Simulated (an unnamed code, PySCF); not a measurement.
Reaction R1 + R2 → P1, each structure at its B3LYP-D3(BJ)/def2-TZVP stationary point, reached from a drawn start (curvature not checked).
R1: C2H6O (SMILES COC), charge 0, multiplicity 1.
P1, C2H8O2 (SMILES COC.O) (charge 0, multiplicity 1):
```tsv
atom	x (Å)	y (Å)	z (Å)
C	1.1952	-0.1920	0.7227
O	-0.0102	0.4536	0.3501
C	-1.1631	-0.2614	0.7602
H	1.2617	-1.1912	0.2777
H	1.2691	-0.2806	1.8125
H	2.0167	0.4187	0.3537
H	-1.1853	-1.2629	0.3159
H	-2.0305	0.3001	0.4191
H	-1.1965	-0.3541	1.8517
H	-0.0385	0.5814	-1.5187
O	-0.0446	0.4525	-2.4831
H	-0.0739	1.3359	-2.8618
```
R2: H2O (SMILES O), charge 0, multiplicity 1.

P less R. No zero-point or thermal terms. One arrangement of each flexible species, with no search for the lowest. No counterpoise correction.

Frozen-core correlation throughout. CBS: X⁻³ extrapolation of the correlation energy, Hartree–Fock from the larger set.

Programs: unnamed code (Gaussian basis) for Hartree–Fock, density functionals and correlated methods; PySCF for the D3/D4 terms. No computed number here is a measurement.

PBE/def2-TZVPPD gives -5.17 kcal/mol for the reaction energy.

### Question
Where do these levels fall relative to PBE: PBE-D3(BJ)/def2-TZVPPD, r2SCAN/def2-TZVPPD, PBE0/def2-TZVPPD, wB97M-V/def2-TZVPPD, B2PLYP/def2-TZVPPD, MP2/CBS(aug-cc-pVTZ, aug-cc-pVQZ), MP2/CBS(aug-cc-pVTZ, aug-cc-pVQZ) + ΔCCSD(T)/aug-cc-pVTZ.

### Answer
PBE-D3(BJ)/def2-TZVPPD -0.95; r2SCAN/def2-TZVPPD -0.53; PBE0/def2-TZVPPD 0.15; wB97M-V/def2-TZVPPD -0.57; B2PLYP/def2-TZVPPD -0.17; MP2/CBS(aug-cc-pVTZ, aug-cc-pVQZ) -0.92; MP2/CBS(aug-cc-pVTZ, aug-cc-pVQZ) + ΔCCSD(T)/aug-cc-pVTZ -0.84 kcal/mol. 1 of 7 lie above PBE; the widest gap is to PBE-D3(BJ)/def2-TZVPPD.

The unnamed code is a quantum-chemistry and plane-wave program.
